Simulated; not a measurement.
All-electron atom: neutral lanthanum in [Xe] 5d1 6s1.75 6p0.25 (fractional occupations, a model configuration).

Calculated with a radial shooting solver on a logarithmic mesh with Libxc functionals: scalar-relativistic Kohn-Sham, PBE, spin-polarised, spherical densities, point nucleus; open shells are filled with parallel spins first (spin-orbit coupling, left out, can overturn this in heavy ions).

Energy parts (hartree):
| part | energy |
|---|---|
| total | -8493.2718 |
| kinetic | 8984.3136 |
| electron-nucleus | -20553.9015 |
| Hartree | 3279.4040 |
| exchange-correlation | -203.0878 |

Orbitals (lengths in bohr, moments of r in powers of bohr; <r^-3> diverges for s and p1/2):
orbital  occ.  eigenvalue (hartree)      <r^2>  <r^-3>   <1/r>
1s up       1             -1424.140  0.0008536       -   62.02
1s down     1             -1424.140  0.0008536       -   62.02
2s up       1             -226.7158    0.01362       -   14.28
2s down     1             -226.7148    0.01362       -   14.28
2p up       3             -203.1890    0.01084    7487   13.55
2p down     3             -203.1882    0.01084    7487   13.55
3s up       1             -48.49886    0.09291       -   5.171
3s down     1             -48.49833    0.09291       -   5.171
3p up       3             -40.98731    0.09296    1485   4.901
3p down     3             -40.98672    0.09295    1485   4.901
3d up       5             -30.19888    0.07971   203.9   4.647
3d down     5             -30.19800    0.07971   203.9   4.647
4s up       1              -9.80162     0.4826       -   2.150
4s down     1              -9.79996     0.4827       -   2.150
4p up       3              -7.35916     0.5459   316.9   1.984
4p down     3              -7.35764     0.5459   316.8   1.983
4d up       5              -3.82574     0.6832   35.53   1.724
4d down     5              -3.82416     0.6829   35.53   1.724
5s up       1              -1.44475      2.731       -  0.8478
5s down     1              -1.43296      2.712       -  0.8512
5p up       3              -0.83953      3.700   45.96  0.7230
5p down     3              -0.82338      3.666   46.64  0.7270
6s up       1              -0.14950      21.49       -  0.2883
5d up       1              -0.13127      10.55   2.298  0.4441
6s down  0.75              -0.12905      22.37       -  0.2831
5d down     0              -0.10877      10.78   2.317  0.4437
6p up    0.25              -0.06056      38.93   3.408  0.2140
6p down     0              -0.04489      42.56   2.999  0.2048

The highest occupied level is 6p up at -1.648 eV. The configuration is held as typed, so some empty levels lie below it. Spin moment in Bohr magnetons: 1.5. Summed over all electrons, <r^2> = 98.79 bohr^2, which gives a Langevin (diamagnetic) susceptibility term of -78.2 x 10^-6 cm^3/mol. The density falls to 0.001 e/bohr^3 at r = 5.50 bohr.

Run time: the calculation behind this took 0.34 s on one thread (processor not recorded).
